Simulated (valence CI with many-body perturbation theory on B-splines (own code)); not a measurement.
Hyperfine factors and g values of Pa⁵⁷⁺

Computed by relativistic CI+MBPT: six valence electrons over a frozen Dirac-Fock core [Ar] 3d10, radial functions for each j: 9 s, 9 p, 8 d, 6 f, 3 g, 1 h, with the one-electron correlation potential Σ1 (screened to all orders), the two-electron term Σ2, the three-electron term Σ3, Breit, model QED; selected single and double excitations, second order for the rest, scaled by the run's own slope (own B-spline code, finite nucleus).

The last digits are not significant, and no measured levels were compared; by estimate large intervals hold to a few tenths of a per cent, small ones and those within an open d or f shell to about a per cent. Among the levels kept, up to 620 cm⁻¹ of a level comes from second order outside the variational space, and about a tenth of that is noise between levels of different J, which matters for small intervals.

A/g_I is the dipole constant over the nuclear g factor μ/I (μ in nuclear magnetons, uniformly magnetised nucleus), B/Q the quadrupole constant per barn. Both hold the static response of the core; the bare values leave it out. Large factors of s and p1/2 electrons are usually good to 5 to 10 %; those of open d and f shells near neutrality can be off by tens of per cent, and small factors of p3/2, d and f electrons come from cancelling terms and can be off by a factor of two or in sign, in half-filled shells by more. B is blank for J = 1/2, where it vanishes, and for nearly pure S terms. Energies count from the lowest level. Levels with J = 0 are left out.

Levels are named by their leading jj configuration (3d3/2^4 stands for four electrons in 3d with j = 3/2), which in mixed levels can hold well under half, so a name can repeat and another be missing. Letters in brackets count levels of one name in rising energy.

| Level | E (× 10³ cm⁻¹) | g | A/g_I (MHz) | A/g_I bare | B/Q (MHz/b) | B/Q bare |
| --- | --- | --- | --- | --- | --- | --- |
| (4s^2 4p1/2^2 4p3/2^2) J=2 | 0.00 | 1.332 | 129000 | 124000 | 16600 | 16200 |
| (4s^2 4p1/2^2 4p3/2 4d3/2) J=2 | 1740.7 | 1.046 | 98400 | 96100 | -3850 | -3710 |
| (4s^2 4p1/2^2 4p3/2 4d3/2) J=1 | 1781.6 | 1.102 | 92400 | 90400 | -126000 | -123000 |
| (4s^2 4p1/2^2 4p3/2 4d3/2) J=3 | 1785.5 | 1.085 | 96700 | 94600 | 303000 | 296000 |
| (4s^2 4p1/2^2 4p3/2 4d5/2) J=4 | 2236.1 | 1.251 | 63200 | 61700 | 306000 | 299000 |
| (4s^2 4p1/2^2 4p3/2 4d5/2) J=2 | 2280.5 | 1.233 | 42500 | 42300 | -180000 | -175000 |
| (4s^2 4p1/2 4p3/2^3) J=1 | 2305.5 | 1.494 | -264000 | -259000 | -138000 | -135000 |
| (4s^2 4p1/2 4p3/2^3) J=2 | 2352.0 | 1.151 | 525000 | 511000 | -294000 | -286000 |
| (4s^2 4p1/2^2 4p3/2 4d5/2) J=3 | 2391.2 | 1.209 | 56100 | 55000 | -13100 | -12300 |
| (4s^2 4p1/2^2 4p3/2 4d5/2) J=1 | 2434.7 | 1.058 | -55400 | -50800 | 38700 | 37900 |
| (4s^2 4p1/2^2 4d3/2^2) J=2 | 3515.9 | 0.766 | 66500 | 66900 | 1670 | 1630 |
| (4s 4p1/2^2 4p3/2^3) J=2 | 3525.8 | 1.483 | 1250000 | 1210000 | -270000 | -263000 |
| (4s 4p1/2^2 4p3/2^3) J=1 | 3662.0 | 1.176 | -937000 | -913000 | -109000 | -107000 |
| (4s^2 4p1/2 4p3/2^2 4d3/2) J=2 [a] | 3996.4 | 1.031 | 276000 | 269000 | -139000 | -135000 |
| (4s^2 4p1/2 4p3/2^2 4d3/2) J=1 [a] | 3997.6 | 1.008 | 225000 | 219000 | -35300 | -34700 |
| (4s^2 4p1/2 4p3/2^2 4d3/2) J=3 [a] | 4038.9 | 1.072 | 264000 | 258000 | 4020 | 4220 |
| (4s^2 4p1/2^2 4d3/2 4d5/2) J=3 | 4042.4 | 1.074 | 38600 | 39100 | 8560 | 8390 |
| (4s^2 4p1/2^2 4d3/2 4d5/2) J=4 | 4071.6 | 1.042 | 44000 | 44300 | 110000 | 109000 |
| (4s^2 4p1/2 4p3/2^2 4d3/2) J=4 | 4079.1 | 1.046 | 303000 | 296000 | 48300 | 47900 |
| (4s^2 4p1/2^2 4d3/2 4d5/2) J=2 | 4086.8 | 1.147 | 32800 | 33200 | -29500 | -29300 |
| (4s^2 4p1/2^2 4d3/2 4d5/2) J=1 | 4114.7 | 1.510 | 2270 | 2710 | 15100 | 15000 |
| (4s^2 4p1/2 4p3/2^2 4d3/2) J=2 [b] | 4141.9 | 0.804 | 433000 | 423000 | 159000 | 155000 |
| (4s^2 4p1/2 4p3/2^2 4d3/2) J=3 [b] | 4232.2 | 1.176 | 9550 | 9240 | 31000 | 30600 |
| (4s^2 4p1/2^2 4p3/2 4f5/2) J=3 | 4248.2 | 0.980 | 39900 | 39600 | -60400 | -59500 |
| (4s^2 4p1/2 4p3/2^2 4d3/2) J=2 [c] | 4248.4 | 1.253 | 170000 | 165000 | -3910 | -4270 |
| (4s^2 4p1/2 4p3/2^2 4d3/2) J=1 [b] | 4265.2 | 1.532 | 358000 | 346000 | 21600 | 21200 |
| (4s^2 4p1/2^2 4p3/2 4f5/2) J=2 | 4285.8 | 0.925 | 19000 | 19900 | -176000 | -172000 |
| (4s^2 4p1/2^2 4p3/2 4f5/2) J=1 | 4305.6 | 0.477 | -81400 | -75300 | 27800 | 26800 |
| (4s^2 4p1/2^2 4p3/2 4f5/2) J=4 | 4329.5 | 1.110 | 55900 | 55300 | 147000 | 142000 |
| (4s^2 4p1/2 4p3/2^2 4d3/2) J=1 [c] | 4341.3 | 0.853 | -361000 | -349000 | 15000 | 15000 |
| (4s^2 4p1/2^2 4p3/2 4f7/2) J=3 | 4427.3 | 1.155 | 11000 | 12000 | -215000 | -211000 |
| (4s^2 4p1/2^2 4p3/2 4f7/2) J=5 | 4427.3 | 1.199 | 44600 | 43900 | 261000 | 252000 |
| (4s^2 4p1/2^2 4p3/2 4f7/2) J=4 | 4430.9 | 1.145 | 35600 | 35400 | -3950 | -5000 |
| (4s^2 4p1/2 4p3/2^2 4d5/2) J=3 | 4475.2 | 1.311 | -136000 | -132000 | 34200 | 33600 |
| (4s^2 4p1/2 4p3/2^2 4d5/2) J=4 [a] | 4476.8 | 1.301 | -81500 | -79300 | 87900 | 86200 |
| (4s^2 4p1/2^2 4p3/2 4f7/2) J=2 | 4501.2 | 1.078 | -37700 | -34300 | 60700 | 58000 |

Q: Take the isotope of mass number 231, with I = 3/2, μ = 1.99 μN and Q = -1.72 b. What is the hyperfine structure of (4s^2 4p1/2^2 4p3/2 4d3/2) J=1?

A: From the table A = 123000 MHz, B = 216000 MHz. Shifts from the centre of gravity in MHz: F = 1/2: -37500, F = 3/2: -339000, F = 5/2: 238000.

The run behind this took 14 min of wall time on one thread of Intel Xeon at 2.3 GHz. The host was shared with other jobs, which can slow a run.
